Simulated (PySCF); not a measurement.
Match each property card to its molecule.

Structures:
1. `FB(F)c1sc(cc1)SC`
2. `C=[N][GeH2][PH2]`
3. `CSc1nnc(Br)cc1C`
4. `C=C[Si](C=C)(NC)NC`

Card P (geometry PBE0-D3(BJ)/def2-SVP):
* Rotational constants A, B, C: 2.556, 0.510, 0.427 GHz
* Static isotropic polarisability (CAM-B3LYP/def2-SVPD): 114.5 au
* Lowest singlet excitation (TDDFT CAM-B3LYP/def2-SVPD): 4.40 eV (282 nm, f = 0.348)
* Vertical ionisation energy (ΔSCF CAM-B3LYP/def2-SVPD): 8.18 eV
* Lowest triplet excitation (Tamm–Dancoff) (TDA CAM-B3LYP/def2-SVPD): 2.98 eV

Card Q (geometry PBE0-D3(BJ)/def2-SVP):
- Rotational constants A, B, C: 1.291, 1.031, 1.026 GHz
- Static isotropic polarisability (CAM-B3LYP/def2-SVPD): 113.7 au
- Dipole moment (CAM-B3LYP/def2-SVPD): 0.34 D
- Isotropic shieldings of nuclei other than C and H, by class (GIAO PBE0/pcSseg-1): 240 (2 N), 374 (1 Si) ppm
- Strongest line among the 10 lowest singlet transitions (TDDFT CAM-B3LYP/def2-SVPD): S7 at 6.97 eV (178 nm, f = 0.114)
- HOMO energy (CAM-B3LYP/def2-SVPD): -7.83 eV

Card R (geometry PBE0-D3(BJ)/def2-SVP):
* Rotational constants A, B, C: 6.941, 2.068, 1.722 GHz
* Static isotropic polarisability (CAM-B3LYP/def2-SVPD): 80.7 au
* Lowest triplet excitation (Tamm–Dancoff) (TDA CAM-B3LYP/def2-SVPD): 3.58 eV
* Vertical ionisation energy (ΔSCF CAM-B3LYP/def2-SVPD): 9.18 eV
* Core binding energies (ΔSCF SCAN, pcX-2 on the ionised atom, pcseg-1 elsewhere, spin-free X2C, 2p3/2 from a spin–orbit splitting computed afterwards within the 2p shell): P2p3/2 136.3, C1s 291.8, N1s 404.4, P1s 2149.9 eV
* Dipole moment (CAM-B3LYP/def2-SVPD): 1.57 D

Card S (geometry PBE0-D3(BJ)/def2-SVP):
- Rotational constants A, B, C: 2.097, 0.372, 0.317 GHz
- Static isotropic polarisability (CAM-B3LYP/def2-SVPD): 131.5 au
- Strongest line among the 10 lowest singlet transitions (TDDFT CAM-B3LYP/def2-SVPD): S4 at 5.21 eV (238 nm, f = 0.363)
- Lowest singlet excitation (TDDFT CAM-B3LYP/def2-SVPD): 4.01 eV (310 nm, f = 0.004)
- Point group: Cs
- 13C chemical shifts (computed TMS as zero) by class (GIAO KT3/pcSseg-1): 154.0 (1 C), 153.8 (1 C), 127.6 (1 C), 121.3 (1 C), 20.2 (1 C), 18.0 (1 C) ppm
- HOMO energy (CAM-B3LYP/def2-SVPD): -7.96 eV

All species are isolated and taken at one optimised geometry, non-relativistic unless stated; the electronic structure was computed with PySCF and density fitting. NMR classes are plain means over equivalent atoms (diastereotopic ones count apart unless rotation or inversion swaps them), as if these changed places fast.

Q: Which card belongs to which structure?

A: P = 1, Q = 4, R = 2, S = 3. What ties each card to its structure:
- 1 (card P), C5H5BF2S2, monoisotopic mass 178.0 u, 10 heavy atoms: an asymmetric top with C = 0.427 GHz; polarisability 114.5 au for 90 electrons.
- 2 (card R), CH6GeNP, monoisotopic mass 136.9 u, 4 heavy atoms: core lines of C, N and P; an asymmetric top with C = 1.722 GHz, the highest such constant on the cards; polarisability 80.7 au for 66 electrons, the smallest shown; dipole 1.57 D.
- 3 (card S), C6H7BrN2S, monoisotopic mass 218.0 u, 10 heavy atoms: 6 C in 6 classes; an asymmetric top with C = 0.317 GHz, the lowest such constant on the cards; polarisability 131.5 au for 108 electrons, the largest shown. NMR values of atoms bound to Br lack the spin–orbit term that these neighbours bring.
- 4 (card Q), C6H14N2Si, monoisotopic mass 142.1 u, 9 heavy atoms: an asymmetric top with C = 1.026 GHz; polarisability 113.7 au for 78 electrons; dipole 0.34 D.

Time and hardware: 11 timed runs behind this (inputs of 10 to 23 atoms) took 30 s to 9.2 min of wall time each (median 78 s), on 1 to 2 threads of various Arm Neoverse and Intel Xeon processors (where recorded). Among them: PBE0/pcSseg-1 NMR shielding (23 atoms), 31 s on 2 threads; KT3/pcSseg-1 NMR shielding (17 atoms), 69 s on one thread; PBE0-D3(BJ)/def2-SVP geometry optimisation (4 runs, 10 to 23 atoms), 31 s to 4 min each on 1 to 2 threads; TDDFT CAM-B3LYP/def2-SVPD (4 runs, 10 to 23 atoms), 60 s to 9.2 min each on 1 to 2 threads. This isn't a like-for-like benchmark. Some hosts were shared with other jobs, which can slow a run.
